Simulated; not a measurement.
Values are calculated unless marked as measured or tabulated.
Np90+, 3 electrons, occupied as [He] 2s1 (the NIST ground configuration). Code: a radial shooting solver on a logarithmic mesh with Libxc functionals. Model: non-relativistic Kohn-Sham, LB94 model potential, spin-polarised, spherical densities, point nucleus; open shells are filled with parallel spins first (spin-orbit coupling, left out, can overturn this in heavy ions); relativity is left out, which matters for an element this heavy.

Radial electron density D(r) = 4 pi r^2 rho(r):

r (bohr),D(r) (e/bohr),spin D(r)
0.001267,8.588,0.496
0.001395,10.16,0.586
0.001535,11.99,0.691
0.00169,14.12,0.813
0.00186,16.57,0.953
0.002048,19.39,1.11
0.002254,22.61,1.29
0.002481,26.26,1.50
0.002731,30.37,1.73
0.003006,34.95,1.98
0.003309,40.02,2.26
0.003642,45.57,2.56
0.004009,51.55,2.88
0.004413,57.92,3.20
0.004858,64.58,3.54
0.005305,70.82,3.83
0.005839,77.63,4.13
0.006428,84.24,4.39
0.007075,90.38,4.59
0.007788,95.77,4.71
0.008573,100.1,4.72
0.009437,103.1,4.61
0.01039,104.4,4.34
0.01143,103.7,3.93
0.01259,101.1,3.37
0.01385,96.27,2.68
0.01525,89.48,1.92
0.01679,80.98,1.16
0.01848,71.22,0.509
0.02034,60.79,0.0832
0.02239,50.36,0.0214
0.02445,41.41,0.396
0.02691,32.88,1.37
0.02963,26.10,2.97
0.03261,21.31,5.18
0.0359,18.48,7.83
0.03951,17.31,10.7
0.04349,17.28,13.4
0.04788,17.76,15.7
0.0527,18.14,17.1
0.05801,17.94,17.5
0.06386,16.88,16.7
0.07029,14.96,14.9
0.07737,12.40,12.4
0.08517,9.548,9.54
0.09375,6.791,6.79
0.1032,4.432,4.43
0.1127,2.762,2.76
0.124,1.498,1.50
0.1365,0.7278,0.728
0.1503,0.3140,0.314
0.1654,0.1189,0.119
0.1821,0.03903,0.0390
0.2005,0.01096,0.0110
0.2207,0.002593,0.00259

D(r) has 2 maxima, at r = 0.0106, 0.0540 bohr, and minima at 0.0415 bohr, inside which lie 2.11 electrons.

Cost: the calculation behind this took 0.08 s (wall time) on one thread (processor not recorded).
